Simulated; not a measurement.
Reactions of C3H6AlNO (`N[C]([AlH2])=CC=O`).

Computed with an electronic-structure code on PBE0-D4/def2-TZVP structures; ΔE is electronic, products minus reactants. CBS: MP2 limit from def2 TZ/QZ plus the TZ coupled-cluster correction, frozen cores. This one scheme is used for every species. Double bonds are as drawn, so ΔE can hold a change between cis and trans. Functionals use def2-TZVPP. One conformer a species, not always the lowest.

```json
{"reaction": "`N/[C]([AlH2])=C\\C=O` + `C[SiH2]O` → `C[SiH](O)C=O` + `C=[C](N)[AlH2]`", "CCSD(T)/CBS(def2) (kcal/mol)": "4.8"}
{"reaction": "`N/[C]([AlH2])=C\\C=O` + `C=C=C[SiH3]` → `C=C=[C]([AlH2])[SiH3]` + `N/C=C/C=O`", "CCSD(T)/CBS(def2) (kcal/mol)": "-12.3"}
{"reaction": "`N/[C]([AlH2])=C\\C=O` + H₂ → `O=C/C=[CH]/[AlH2]` + NH₃", "CCSD(T)/CBS(def2) (kcal/mol)": "-13.7"}
{"reaction": "`N/[C]([AlH2])=C\\C=O` + H₂ → `C=[C](N)[AlH2]` + `C=O`", "CCSD(T)/CBS(def2) (kcal/mol)": "-1.0"}
{"reaction": "`N/[C]([AlH2])=C\\C=O` + H₂ → `N/C=C/C=O` + `[AlH3]`", "CCSD(T)/CBS(def2) (kcal/mol)": "?"}
```

(1) Fill in the missing values. (Best estimate.)

Largest T1 diagnostic: 0.016, for `N/C=C/C=O`.

Answers

(1) The calculation gave: `N/[C]([AlH2])=C\C=O` + H₂ → `N/C=C/C=O` + `[AlH3]`: -5.9 kcal/mol.

Wall-clock times of runs on species here (2 to 12 atoms): PBE0-D4/def2-TZVPP single point (12 runs), 0.05 to 4.2 s each; PBE0-D4/def2-TZVP vibrational analysis (10 runs), 0.15 s to 2.8 min each. They ran on 2 to 4 threads of various AMD EPYC and Arm Neoverse processors (where recorded). Some hosts were shared, so the times are rough. The program was a development build.
